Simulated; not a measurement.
Reactions of CH5InS (`[CH3][InH][SH]`).

Calculated with an electronic-structure code (gas phase, PBE0-D4/def2-TZVP geometries, no zero-point term in ΔE). CCSD(T)/CBS is the MP2 limit (def2-TZVPP, def2-QZVPP) plus CCSD(T) − MP2 in def2-TZVPP, frozen cores. This one scheme is used for every species, atoms too. DFT in def2-TZVPP. Open shells (•) are unrestricted, without spin–orbit coupling. Spin–orbit coupling would lower the free atoms: a little for C, F, S; strongly for In. def2 core potentials past Kr. Bonds to In, Se are less sure, by a few kJ/mol each and by 10 to 20 or more in all where they break to atoms, as the def2 sets lack core-valence functions. Scalar relativity is left out up to krypton. One conformer a species, not always the lowest.

```json
{"reaction": "`[CH3][InH][SH]` + H₂S → `[SH][InH][SH]` + CH₄", "HF/CBS(def2) (kJ/mol)": "-125", "PBE0-D4 (kJ/mol)": "-119", "PBE-D4 (kJ/mol)": "-117", "CCSD(T)/CBS(def2) (kJ/mol)": "-115"}
{"reaction": "`[CH3][InH][SH]` → C• + 5 H• + In• + S•", "HF/CBS(def2) (kJ/mol)": "1752", "PBE0-D4 (kJ/mol)": "2376", "PBE-D4 (kJ/mol)": "2395", "CCSD(T)/CBS(def2) (kJ/mol)": "2397"}
{"reaction": "`[CH3][InH][SH]` + `CCO` → `C[CH](O)[InH][SH]` + CH₄", "HF/CBS(def2) (kJ/mol)": "38", "PBE0-D4 (kJ/mol)": "14", "PBE-D4 (kJ/mol)": "6", "CCSD(T)/CBS(def2) (kJ/mol)": "15"}
{"reaction": "`[CH3][InH][SH]` + CH₃NH₂ → `C[NH][InH][CH3]` + H₂S", "HF/CBS(def2) (kJ/mol)": "99", "PBE0-D4 (kJ/mol)": "92", "PBE-D4 (kJ/mol)": "86", "CCSD(T)/CBS(def2) (kJ/mol)": "81"}
{"reaction": "`[CH3][InH][SH]` + H₂O → `[OH][InH][SH]` + CH₄", "HF/CBS(def2) (kJ/mol)": "-61", "PBE0-D4 (kJ/mol)": "-49", "PBE-D4 (kJ/mol)": "-55", "CCSD(T)/CBS(def2) (kJ/mol)": "-53"}
{"reaction": "`[CH3][InH][SH]` + `CCO` → `CC[O][InH][CH3]` + H₂S", "HF/CBS(def2) (kJ/mol)": "76", "PBE0-D4 (kJ/mol)": "71", "PBE-D4 (kJ/mol)": "63", "CCSD(T)/CBS(def2) (kJ/mol)": "59"}
{"reaction": "`[CH3][InH][SH]` + F• → `[CH3][In][SH]`• + H–F", "HF/CBS(def2) (kJ/mol)": "-177", "PBE0-D4 (kJ/mol)": "-275", "PBE-D4 (kJ/mol)": "-303", "CCSD(T)/CBS(def2) (kJ/mol)": "-282"}
{"reaction": "`[CH3][InH][SH]` + `[OH][In]([Cl])[Cl]` → `C[O][In]([Cl])[Cl]` + `[SH][InH2]`", "HF/CBS(def2) (kJ/mol)": "71", "PBE0-D4 (kJ/mol)": "85", "PBE-D4 (kJ/mol)": "84", "CCSD(T)/CBS(def2) (kJ/mol)": "92"}
{"reaction": "`[CH3][InH][SH]` + `[SiH2]1[SiH2][Se]1` → `C[SiH]1[SiH2][Se]1` + `[SH][InH2]`", "HF/CBS(def2) (kJ/mol)": "-23", "PBE0-D4 (kJ/mol)": "-25", "PBE-D4 (kJ/mol)": "-23", "CCSD(T)/CBS(def2) (kJ/mol)": "-17"}
{"reaction": "`[CH3][InH][SH]` + H–F → `[F][InH][SH]` + CH₄", "HF/CBS(def2) (kJ/mol)": "-109", "PBE0-D4 (kJ/mol)": "-87", "PBE-D4 (kJ/mol)": "-93", "CCSD(T)/CBS(def2) (kJ/mol)": "-87"}
```

Largest T1 diagnostic: 0.016, for `[CH3][In][SH]`•.

Wall times of runs on species here (2 to 14 atoms): PBE-D4/def2-TZVPP single point (19 runs), 0.2 to 3.5 s each on 2 to 4 threads, plus one NVIDIA H100 GPU for 2 of the runs; CCSD(T)/def2-QZVPP single point (8 runs), 0.75 to 14 s each on 2 threads, plus one NVIDIA H100 GPU for 4 of the runs; MP2/def2-QZVPP single point (11 runs), 4.1 to 36 s each on 2 to 4 threads, plus one NVIDIA H100 GPU for 2 of the runs; PBE0-D4/def2-TZVP vibrational analysis (16 runs), 0.8 s to 3.2 min each on 2 to 4 threads, plus one NVIDIA H100 GPU for one of the runs. They ran on various AMD EPYC, Arm Neoverse and Intel Xeon processors (where recorded). Some hosts and some GPUs were shared, and the program was a development build.
